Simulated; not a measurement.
The gradient vanishes at this geometry of [PH4]− (point group C2v).

```xyz
5

P     -0.3395     0.0000    -0.3095
H     -0.3807     0.0000     1.1161
H      1.0764     0.0000    -0.4821
H     -0.1781     1.7188    -0.1623
H     -0.1781    -1.7188    -0.1623
```
Charge -1, spin multiplicity 1.

Problem. Is this stationary point a minimum or a saddle point for PBE-D3(BJ)/def2-TZVPD, restricted as run? Give the evidence from the Hessian.

Solution. Minimum. Modes (cm⁻¹): 665, 746, 890, 922, 1041, 1061, 1260, 2292, 2329. The finite-difference Hessian keeps the D3 coordination weights fixed.
